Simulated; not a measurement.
Isolated molecules relaxed with PBE0-D4/def2-TZVP; ΔE leaves out vibrations. CBS: MP2 limit from def2 TZ/QZ plus the TZ coupled-cluster correction, frozen cores. This one scheme is used for every species. Functionals use def2-TZVPP. For Se outer-core shells are correlated without core-valence functions, which leaves a few kJ/mol of doubt a bond. Scalar relativity is left out up to krypton.

Consider the substitution at a C–B bond: `C#CB(C)F` + `C[SeH]` → `C#C[Se]C` + `CBF`.

```csv
species,PBE0-D4 energy (Eh)
`C#CB(C)F`,-241.24831
`C[SeH]`,-2441.74215
`C#C[Se]C`,-2517.81510
`CBF`,-165.14632
```

(1) Work out ΔE.

Largest T1 diagnostic among the species: 0.013.

## Answers

(1) ΔE = (-2517.81510) + (-165.14632) − (-241.24831) − (-2441.74215) = 0.02904 Eh = +76.2 kJ/mol. CCSD(T)/CBS gives +77.3 kJ/mol.

In def2-TZVPP, CCSD(T) changes the Hartree–Fock value by −8.8 kJ/mol (the triples alone add −2.0 kJ/mol) and MP2 changes it by −14.9 kJ/mol. Leaving LDA and LC-ωPBE aside and taking each functional with its dispersion term where it has one, the values, not all of them listed here, spread over 11.5 kJ/mol, from revPBE-D4 to B97M-V.

Wall-clock times of runs on species here (6 to 9 atoms): revPBE-D4/def2-TZVPP single point (4 runs), 1.1 to 2.4 s each; PBE0-D4/def2-TZVP vibrational analysis (4 runs), 43 s to 2.3 min each. They ran on 2 threads of AMD EPYC 7R13 or Arm Neoverse V1 (where recorded). Some hosts were shared, and the program was a development build.
